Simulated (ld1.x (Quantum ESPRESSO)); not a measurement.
## Logarithmic derivatives: U, TM

U, norm-conserving Troullier–Martins (Kleinman–Bylander form), made with ld1.x (Quantum ESPRESSO) 7.5 (PBE, scalar-relativistic). Core [Xe] 4f14 5d10 6s2, reference 5f3 6p6 6d1 7s2 7p0. Waves: 7s (bound): rc 2.80 bohr; 6p (bound): rc 2.90 bohr; 5f (bound): rc 1.25 bohr; 6d (bound): rc 2.40 bohr. Local part: the d channel. Core correction: none.

The phase is arctan(r·u′/u) with u = r·R(r), unwrapped; energies in Ry, scanned from -4 to 5 Ry. A pole is an energy at which the radial function vanishes at the test radius. The pseudo phase is shifted by a multiple of π to meet the all-electron one at the reference energy, and phase errors are pseudo minus all-electron; the curves can meet again beyond the range given. Levels narrower than the energy grid can be missing from the lists of poles.

| channel | radius (bohr) | reference energy (Ry) | poles, all-electron | poles, pseudo | unbroken range about the reference energy with phases within 0.05 rad | phase error 1 Ry above the reference energy (rad) |
| --- | --- | --- | --- | --- | --- | --- |
| s | 3.15 | -0.31 | -3.48, 2.10 | 2.42 | -3.2 to -0.3 | +0.083 |
| p | 3.15 | -1.71 | -1.52, 3.75 | -1.52, 3.25 | below 0.4 | -0.004 |
| d | 3.15 | -0.17 | 0.73 | 0.72 | below 2.4 | -0.002 |
| f | 3.15 | -0.25 | -0.15, 3.61 | -0.15, 4.14 | below 1.0 | +0.024 |

Note: ghost state, extra bound levels that the all-electron valence spectrum of the same l lacks: s at -3.4 eV. A true bound ghost makes a file unfit for plane-wave use.

Phases in the f channel:

```tsv
E (Ry)	all-electron	pseudo
-4.00	1.419	1.419
-3.52	1.410	1.411
-3.04	1.399	1.400
-2.56	1.386	1.386
-2.08	1.368	1.368
-1.60	1.343	1.344
-1.12	1.303	1.304
-0.64	1.200	1.202
-0.16	-1.548	-1.546
0.32	-1.857	-1.849
0.80	-2.035	-2.008
1.28	-2.491	-2.359
1.76	-3.777	-3.442
2.24	-4.381	-4.251
2.72	-4.568	-4.497
3.20	-4.660	-4.605
3.68	-4.721	-4.668
4.16	-4.772	-4.714
4.64	-4.827	-4.752
```

The phases are scanned on a grid, which can step over a narrow ghost, so a range of agreement may be shorter than given.

The run behind this took 3.3 s (wall time) on one thread (processor not recorded).
